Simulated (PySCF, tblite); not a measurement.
Isomers of C6H9OP. Calculated harmonic vibrations of the isolated species, GFN2-xTB (tblite), most abundant isotopes, no scaling. This tight-binding method is rough: wavenumbers can miss measured ones by several per cent, in bad cases by 10 to 20. Modes of hydrogen on phosphorus can be 10 to 20 % off. One conformer each.

Electronic energies: PBE0/pcSseg-1 single points on the GFN2-xTB geometries (PySCF, gas phase).

```
                SMILES  electronic energy, lowest = 0 (kcal/mol)
         C#CP1CC(OC)C1                                      56.5
        C=CC1=C(C)P1CO                                      49.9
   CC1=C[P@]1(=O)C1CC1                                      37.5
          CP(C)c1ccco1                                       3.1
          CC(C)c1occp1                                       0.0
C#CC[P@@]1(=O)C[C@H]1C                                      49.5
          COC1C=CPC=C1                                      32.4
          COc1ccp(C)c1                                      14.6
    CC1=C[PH](=O)C=C1C                                       1.9
```

Question: How do GFN2-xTB zero-point energies change the relative energies?

Answer: 
| SMILES | ZPE (kcal/mol) | of it from modes above 1550 cm⁻¹ | electronic (kcal/mol) | with ZPE, lowest = 0 (kcal/mol) | lowest mode (cm⁻¹) | rings |
| --- | --- | --- | --- | --- | --- | --- |
| CC(C)c1occp1 | 85.6 | 39.2 | 0.0 | 0.7 | 37 | 1 |
| CC1=C[PH](=O)C=C1C | 83.0 | 42.7 | 1.9 | 0.0 | 103 | 1 |
| CP(C)c1ccco1 | 83.4 | 41.7 | 3.1 | 1.6 | 31 | 1 |
| COc1ccp(C)c1 | 83.2 | 41.3 | 14.6 | 12.9 | 88 | 1 |
| COC1C=CPC=C1 | 82.3 | 42.0 | 32.4 | 29.8 | 65 | 1 |
| CC1=C[P@]1(=O)C1CC1 | 83.3 | 41.8 | 37.5 | 35.8 | 39 | 2 |
| C#CC[P@@]1(=O)C[C@H]1C | 82.0 | 42.6 | 49.5 | 46.6 | 30 | 1 |
| C=CC1=C(C)P1CO | 81.7 | 44.4 | 49.9 | 46.7 | 34 | 1 |
| C#CP1CC(OC)C1 | 82.7 | 41.8 | 56.5 | 54.3 | 64 | 1 |

The zero-point energies span 3.9 kcal/mol, from `C=CC1=C(C)P1CO` to `CC(C)c1occp1`. With it `CC1=C[PH](=O)C=C1C` becomes the lowest.

Question: And how do the electronic energies of GFN2-xTB itself compare?

Answer: `CC(C)c1occp1` 15.6; `CC1=C[PH](=O)C=C1C` 0.0; `CP(C)c1ccco1` 18.5; `COc1ccp(C)c1` 35.6; `COC1C=CPC=C1` 50.1; `CC1=C[P@]1(=O)C1CC1` 54.2; `C#CC[P@@]1(=O)C[C@H]1C` 52.8; `C=CC1=C(C)P1CO` 79.3; `C#CP1CC(OC)C1` 69.4 kcal/mol, lowest = 0. Against the energies above, taken from the same isomer `CC(C)c1occp1`, the largest difference is 17.5 kcal/mol.

Question: What do entropy and thermal enthalpy add at 298.15 K and 1 bar (rigid rotor, harmonic oscillator, one conformer each)?

Answer: 
| SMILES | point group | symmetry number | S (cal/(mol K)) | H − H(0) (kcal/mol) | ZPE + H − H(0) − TS (kcal/mol) |
| --- | --- | --- | --- | --- | --- |
| CC(C)c1occp1 | Cs | 1 | 91.1 | 5.93 | 64.3 |
| CC1=C[PH](=O)C=C1C | Cs | 1 | 91.1 | 6.15 | 62.0 |
| CP(C)c1ccco1 | C1 | 1 | 94.2 | 6.32 | 61.6 |
| COc1ccp(C)c1 | C1 | 1 | 91.9 | 6.23 | 62.0 |
| COC1C=CPC=C1 | C1 | 1 | 89.8 | 5.87 | 61.4 |
| CC1=C[P@]1(=O)C1CC1 | C1 | 1 | 95.6 | 6.49 | 61.2 |
| C#CC[P@@]1(=O)C[C@H]1C | C1 | 1 | 97.8 | 6.83 | 59.7 |
| C=CC1=C(C)P1CO | C1 | 1 | 103.0 | 7.28 | 58.3 |
| C#CP1CC(OC)C1 | C1 | 1 | 94.7 | 6.49 | 61.0 |

Wall-clock times with 17 atoms in the input, where recorded: PBE0/pcSseg-1 NMR shielding in PySCF (9 runs), 22 s to 2.4 min each. They ran on one thread of various Arm Neoverse and Intel Xeon processors (where recorded). The times give a sense of scale. Some hosts were shared with other jobs.
